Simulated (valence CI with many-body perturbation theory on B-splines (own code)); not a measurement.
Missing levels of At LV

Method: relativistic CI+MBPT: three valence electrons over a frozen Dirac-Fock core [Ar] 3d10, a basis of 11 s, 11 p, 9 d, 7 f, 5 g, 2 h, 1 i functions for each j, with the one-electron correlation potential Σ1 (screened to all orders), the two-electron term Σ2, the three-electron term Σ3, Breit, model QED; selected single and double excitations, second order for the rest (own B-spline code, finite nucleus).

No measured spectrum was set against this ion. As an estimate, large intervals hold to a few tenths of a per cent, small ones and those within an open d or f shell to about a per cent.

```tsv
Level	E (eV)
(4s^2 4p1/2) J=1/2	0.00
(4s 4p1/2^2) J=1/2	126.61
(4s^2 4p3/2) J=3/2	206.07
(4s 4p1/2 4p3/2) J=3/2 [a]	?
(4s 4p1/2 4p3/2) J=5/2	326.24
(4s 4p1/2 4p3/2) J=3/2 [b]	340.65
(4s 4p1/2 4p3/2) J=1/2	?
(4s^2 4d3/2) J=3/2	407.61
(4s^2 4d5/2) J=5/2	448.54
(4p1/2^2 4p3/2) J=3/2	466.69
(4s 4p1/2 4d3/2) J=3/2 [a]	507.39
(4s 4p1/2 4d3/2) J=5/2	?
(4s 4p3/2^2) J=5/2	528.77
(4s 4p1/2 4d3/2) J=1/2	532.87
(4s 4p1/2 4d3/2) J=3/2 [b]	535.21
(4s 4p3/2^2) J=1/2	?
(4s 4p3/2^2) J=3/2	?
(4s 4p1/2 4d5/2) J=5/2 [a]	?
(4s 4p1/2 4d5/2) J=7/2	567.85
(4s 4p1/2 4d5/2) J=5/2 [b]	575.14
```

Levels are named by their leading jj configuration (3d3/2^4 stands for four electrons in 3d with j = 3/2), which in mixed levels can hold well under half, so a name can repeat and another be missing. Letters in brackets count levels of one name in rising energy.

Task: The levels stand in rising order. What does the calculation give for the missing energies?

Result: (4s 4p1/2 4p3/2) J=3/2 [a] 315.68; (4s 4p1/2 4p3/2) J=1/2 343.02; (4s 4p1/2 4d3/2) J=5/2 517.04; (4s 4p3/2^2) J=1/2 548.80; (4s 4p3/2^2) J=3/2 552.81; (4s 4p1/2 4d5/2) J=5/2 [a] 560.43.

Run time: the calculation behind this took 1.8 min of wall time on one thread of Intel Xeon Platinum 8488C (Sapphire Rapids). The host was shared with other jobs, which can slow a run.
